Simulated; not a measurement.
Reactions of CH₈O₄Si₂, SMILES `CO[SiH](O)O[SiH2]O`.

Computed with an electronic-structure code on PBE0-D4/def2-TZVP structures; ΔE is electronic, products minus reactants. CCSD(T)/CBS is the MP2 limit (def2-TZVPP, def2-QZVPP) plus CCSD(T) − MP2 in def2-TZVPP, frozen cores. This one scheme is used for every species. Functionals use def2-TZVPP. B3LYP here is the variant with VWN-RPA as its local correlation; programs differ in this. Elements past krypton have def2 core potentials. For Br, Ge, I outer-core shells are correlated without core-valence functions, which leaves a few kJ/mol of doubt a bond. Scalar relativity is left out up to krypton. One conformer a species, not always the lowest.

| reaction | CCSD(T)/CBS(def2) (kJ/mol) |
| --- | --- |
| `CO[SiH](O)O[SiH2]O` → `CO[Si](O)(O)O[SiH3]` | -3 |
| `CO[SiH](O)O[SiH2]O` + H₂S → `CO[SiH](O)S` + `O[SiH2]O` | ? |
| `CO[SiH](O)O[SiH2]O` + HCl → `CO[SiH](O)Cl` + `O[SiH2]O` | 28 |
| `CO[SiH](O)O[SiH2]O` + NH₃ → `CO[SiH](N)O` + `O[SiH2]O` | 73 |
| `CO[SiH](O)O[SiH2]O` + `O[SiH](F)[O][GeH3]` → `CO[SiH](F)[O][GeH3]` + `O[SiH2]O[SiH](O)O` | ? |
| `CO[SiH](O)O[SiH2]O` + HBr → `CO[SiH](O)Br` + `O[SiH2]O` | 31 |
| `CO[SiH](O)O[SiH2]O` + HI → `O[SiH2]I` + `CO[SiH](O)O` | 40 |
| `CO[SiH](O)O[SiH2]O` + `[OH][GeH3]` → `O[SiH2][O][GeH3]` + `CO[SiH](O)O` | 4 |
| `CO[SiH](O)O[SiH2]O` + H–F → `CO[SiH](O)F` + `O[SiH2]O` | ? |
| `CO[SiH](O)O[SiH2]O` + ethylene → `C=C[SiH](O)O[SiH2]O` + CH₃OH | 116 |

(1) Fill in the missing values. (An estimate is asked.)

Largest T1 diagnostic: 0.012, for `O[SiH2][O][GeH3]`.

## Answers

(1) The calculation gave: `CO[SiH](O)O[SiH2]O` + H₂S → `CO[SiH](O)S` + `O[SiH2]O`: +75.7 kJ/mol; `CO[SiH](O)O[SiH2]O` + `O[SiH](F)[O][GeH3]` → `CO[SiH](F)[O][GeH3]` + `O[SiH2]O[SiH](O)O`: +1.3 kJ/mol; `CO[SiH](O)O[SiH2]O` + H–F → `CO[SiH](O)F` + `O[SiH2]O`: -19.6 kJ/mol.

Wall-clock times of runs on species here (2 to 15 atoms): PBE0-D4/def2-TZVPP single point (24 runs), 0.15 to 16 s each on 2 to 4 threads, plus one NVIDIA H100 GPU for 5 of the runs; PBE0-D4/def2-TZVP relaxation (24 runs), 0.6 s to 4.3 min each on 2 to 4 threads, plus one NVIDIA H100 GPU for 7 of the runs. They ran on various AMD EPYC, Arm Neoverse and Intel Xeon processors (where recorded). Some hosts and some GPUs were shared with other jobs. The program was a development build.
